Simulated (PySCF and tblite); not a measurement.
The numbers below are computed, except where a source is named.
C₈H₁₁F₃, numbered as in [CH2:1]=[C:2]1[CH2:3][CH2:4][CH:5]([C:6]([F:7])([F:8])[F:9])[CH2:10][CH2:11]1.

Level: PBE0-D3(BJ)/pcSseg-1//GFN2-xTB, thermal terms from GFN2-xTB, symmetry numbers and mirror pairs counted. Conformers within 3 kcal/mol (GFN2-xTB free energy) were kept, 8 at most. Codes: tblite and PySCF.

The 6-ring runs over atoms 2–3–4–5–10–11. Of a mirror pair one member is shown.

| conformer | shape | symmetry | E(GFN2) kcal/mol |
| --- | --- | --- | --- |
| 1 | 6-ring chair (C6 axial) | Cs | 1.72 |
| 2 | 6-ring twist-boat (ring torsions 64, -34, -26, 62, -32, -28°) | C1 (pair) | 3.24 |
| 3 | 6-ring chair (all substituents equatorial) | Cs | 0.00 |

(1) Which of these conformers is the most populated at 298.15 K, and with what share?

(2) Give the DFT energies and free energies relative to the lowest, and all weights.

(3) How does its share change from 220 K to 380 K?

Results:

(1) Conformer 3, about 95 %.

(2) 
| conformer | shape | E(DFT) kcal/mol | G(298.15 K) kcal/mol | weight % |
| --- | --- | --- | --- | --- |
| 1 | 6-ring chair (C6 axial) | 1.37 | 1.81 | 4.5 |
| 2 | 6-ring twist-boat (ring torsions 64, -34, -26, 62, -32, -28°) | 4.82 | 4.35 | 0.1 |
| 3 | 6-ring chair (all substituents equatorial) | 0.00 | 0.00 | 95.5 |

(3) From 98 % to 92 %; the mixing entropy goes from 0.18 to 0.58 cal/(mol K).


Conformer gaps in pcSseg-1 on xTB geometries can be 2 kcal/mol off for S=O, P=O and other polar bonds.

Time and hardware: the run behind this (22 atoms in its input) took 2.6 min of wall time on one thread of Arm Neoverse V1. The host was shared, so the time is rough.
